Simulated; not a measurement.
All-electron atom: Ca VI in [Ne] 3s2 3p3.

Calculated with a radial shooting solver on a logarithmic mesh with Libxc functionals: scalar-relativistic Kohn-Sham, PW91, spin-unpolarised, spherical densities, finite nucleus; Fermi nuclear charge, rms radius 3.4776 fm.

Energy parts (hartree):
part                       energy
total                  -672.28463
kinetic                 677.01094
electron-nucleus      -1553.37743
Hartree                 237.96412
exchange-correlation    -33.88226

Orbitals (lengths in bohr, moments of r in powers of bohr; r(90%) holds 90 % of the orbital's charge):
| orbital | occ. | eigenvalue (hartree) | <1/r> | <r^4> | r(90%) |
|---|---|---|---|---|---|
| 1s | 2 | -148.3224 | 19.74 | 0.0001624 | 0.137 |
| 2s | 2 | -18.22850 | 4.058 | 0.04313 | 0.565 |
| 2p | 6 | -15.32514 | 3.964 | 0.03588 | 0.538 |
| 3s | 2 | -4.29124 | 1.313 | 2.622 | 1.58 |
| 3p | 3 | -3.53769 | 1.219 | 3.367 | 1.68 |

The highest occupied level is 3p at -96.265 eV. Summed over all electrons, <r^2> = 8.081 bohr^2, which gives a Langevin (diamagnetic) susceptibility term of -6.4 x 10^-6 cm^3/mol.

Run on one thread of a shared host, so times are rough (Arm Neoverse N1): 0.1 s of CPU time, 0.1 s wall, 18 iterations on 2189 mesh points.
